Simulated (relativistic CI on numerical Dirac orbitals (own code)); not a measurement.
## Calculated levels, Cf86+

Method of calculation: Dirac-Coulomb-Breit CI, separate exchange-only KLI orbitals for each configuration, a model potential for QED, unscaled Slater integrals (own radial code, finite nucleus).

Configuration list (outside the closed core [Ne]): 3s², 3s3p, 3p², 3s3d, 3d², 3p3d, 3p4s, 3s4s, 3d4s, 3s4p, 3s4d, 3s4f, 3s5s, 3s5p, 4s², 3s5d, 3s5f, 3s5g, 3s6s, 3s6p, 3s6d. Levels of other configurations are missing.

```csv
No.,Configuration,Term,J,E (eV),%,Next component (%)
1,3s²,¹S,0,0.00,99,
2,3s3p,³P°,0,226.02,100,
3,3s3p,³P°,1,250.25,69,31 ¹P°
4,3p²,³P,0,534.01,67,32 ¹S
5,3s3p,³P°,2,1701.59,100,
6,3s3p,¹P°,1,1755.17,69,31 ³P°
7,3p²,¹D,2,1976.20,44,22 ³P
8,3p²,³P,1,1987.29,99,1 3s3d ³D
9,3s3d,³D,1,2006.19,99,1 3p² ³P
10,3s3d,³D,2,2036.96,48,21 3p² ¹D
11,3p3d,³F°,2,2246.68,75,20 ¹D°
12,3p3d,³D°,1,2301.44,51,32 ¹P°
13,3s3d,³D,3,2307.70,100,
14,3s3d,¹D,2,2331.81,65,34 ³D
15,3p3d,³P°,2,2578.64,48,35 ³D°
16,3p3d,³F°,3,2584.28,47,31 ¹F°
17,3p²,³P,2,3472.00,66,34 ¹D
18,3p²,¹S,0,3500.78,67,32 ³P
19,3p3d,³D°,2,3744.35,53,22 ¹D°
20,3p3d,³F°,3,3757.84,52,38 ¹F°
21,3p3d,³P°,1,3759.04,56,38 ³D°
22,3p3d,³P°,0,3759.08,100,
23,3p3d,³F°,4,4029.69,100,
24,3d²,³F,2,4033.29,70,26 ¹D
25,3p3d,¹D°,2,4046.01,44,44 ³P°
26,3p3d,³D°,3,4070.71,68,31 ¹F°
27,3d²,³P,0,4073.38,64,36 ¹S
28,3p3d,¹P°,1,4089.62,62,27 ³P°
29,3d²,³F,3,4328.99,100,
30,3d²,³P,2,4345.61,50,26 ¹D
```

Energies count from the lowest computed level; ° marks odd parity.

The mean weight of the leading LS term, summed over parents, in these 30 levels is 71 %, and that of the leading jj configuration (from the same eigenvectors) 97 %, so jj coupling describes them better and the LS labels are nominal.

At this charge energies of transitions that change n are usually good to better than 1 %, and those within a shell (Δn = 0) to a few per cent.

LS names give the leading component of a level, which can be under half, so a name can repeat, a term be missing and a line seem to break the LS rules.

The calculation behind this took 1.1 s (wall time) on one thread (processor not recorded).
